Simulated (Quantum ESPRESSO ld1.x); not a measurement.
Values are calculated unless marked as measured or tabulated.
The americium ion Am31+, 64 electrons, occupied as [Kr] 4d10 4f14 5s2 5p2. Level of theory: scalar-relativistic Kohn-Sham, LDA (Slater exchange, VWN5 correlation), spin-polarised, spherical densities, point nucleus; open shells are filled with parallel spins first (ld1.x of Quantum ESPRESSO 7.5).

Normalised radial functions P(r) = r R(r), r in bohr:

```
   r/bohr * 5p down (the largest magnitude, 1.55, reaches the edge; | marks zero)
  0.00138                             *
 0.002075                             *
  0.00312                             |*
  0.00473                             |*
 0.007113                             |  *
   0.0107                             |   *
  0.01608                             |      *
  0.02438                             |       *
  0.03667                             |      *
  0.05514                             |*
  0.08359                    *        |
   0.1257                   *         |
    0.189                             |       *
   0.2843                             |               *
   0.4309                   *         |
    0.648  *                          |
   0.9745                  *          |
    1.477                            *|
    2.221                             *
```

5p down (empty): eigenvalue -1002.0 eV, 3 radial nodes at r = 0.0571, 0.162, 0.377 bohr, <r> = 0.630 bohr, 90 % of the charge inside 0.881 bohr.

Cost: the run behind this needed 0.97 s (wall time) on one thread (processor not recorded).
